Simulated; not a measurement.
Basis-set extrapolation for `[CH3][AlH][CH]=O` (PBE0-D4/def2-TZVP geometry, frozen core, the Gaussian-basis code of the program). Multiplicity 1, RHF reference.

```json
{"": "HF", "def2-TZVPP": "-395.466151", "def2-QZVPP": "-395.480532"}
{"": "MP2 correlation", "def2-TZVPP": "-0.641204", "def2-QZVPP": "-0.686967"}
{"": "CCSD(T) correlation", "def2-TZVPP": "-0.701598", "def2-QZVPP": "not run"}
```

Energies in hartree. Use E(X) = E(∞) + A·exp(−7.88·√X) for Hartree–Fock and E(X) = E(∞) + B·X^(−2.97) for correlation, with X = 3 and 4, and add CCSD(T) minus MP2 of the smaller set to the MP2 limit.

Problem. What is the CCSD(T) energy at the basis-set limit?

Solution. HF limit: -395.480532 + (-0.014381) × 0.13774 = -395.48251. MP2 limit: -0.686967 + (-0.045763) × 0.74074 = -0.72087. Higher-order term: -0.701598 − (-0.641204) = -0.06039. Total: -396.26377 hartree, 2.61 eV below CCSD(T)/def2-TZVPP.

Wall-clock times of runs on this molecule (9 atoms): PBE0-D4/def2-TZVPP single point, 2.9 s; PBE0-D4/def2-TZVP vibrational analysis, 2.2 min. They ran on 2 threads of Arm Neoverse V1. The hosts were shared with other jobs. The program was a development build.
